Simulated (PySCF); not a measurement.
Species: Au(CO)(vinyl), C3H3AuO (singlet state).
Cartesian coordinates in Å at the PBE0-D3(BJ)/def2-SVP level; atoms count from 1:
```
atom  x, y, z in Å
Au1   -0.1031   -0.3787    1.0797
C2    -0.1129   -0.3529    3.0429
O3    -0.1180   -0.3284    4.1737
C4    -0.0947   -0.4060   -0.9404
C5     0.1754    0.6396   -1.7368
H6    -0.3313   -1.3558   -1.4417
H7     0.4238    1.6327   -1.3468
H8     0.1608    0.5494   -2.8307
```

Theory: TDDFT CAM-B3LYP/def2-SVPD, vertical, gas phase, core orbitals frozen in the response, def2 core potentials past Kr in PySCF. Spin–orbit coupling is left out.

Computed singlets:

```csv
state,E (eV),f
S1,4.41,0.027
S2,4.50,0.028
S3,4.71,0.0002
S4,4.99,0.181
S5,5.74,0.0004
S6,5.74,0.0004
S7,5.90,0.015
S8,5.91,0.0066
S9,5.98,0.0000
S10,6.13,0.0001
```

Problem. Build the mean polarisability up from these states and compare it with the full response value.

Solution. Each state adds f / ΔE² (ΔE in hartree, 27.2114 eV).

```tsv
state	f/ΔE² (au)	running sum (au)	running share of α (%)
S1	1.01	1.01	1.4
S2	1.03	2.04	2.8
S3	0.01	2.05	2.8
S4	5.37	7.42	10.1
S5	0.01	7.43	10.1
S6	0.01	7.44	10.1
S7	0.31	7.75	10.6
S8	0.14	7.89	10.7
S9	0.00	7.89	10.7
S10	0.00	7.89	10.7
```

The full response gives 73.45 au (10.88 Å³), so 65.6 au comes from the higher roots of the same equations.

Problem. By how much does the contribution of these states grow at 589.3 nm?

Solution. With ω = 0.0773 hartree each state's term in the mean polarisability goes from f / ΔE² to f / (ΔE² − ω²); the sum over all 10 states goes from 7.89 to 9.71 au, a rise of 1.82 au.

The largest single term belongs to S4, which also has the largest f.

The TDDFT CAM-B3LYP/def2-SVPD run behind this (8 atoms in its input) took 55 s of wall time on one thread (processor not recorded).
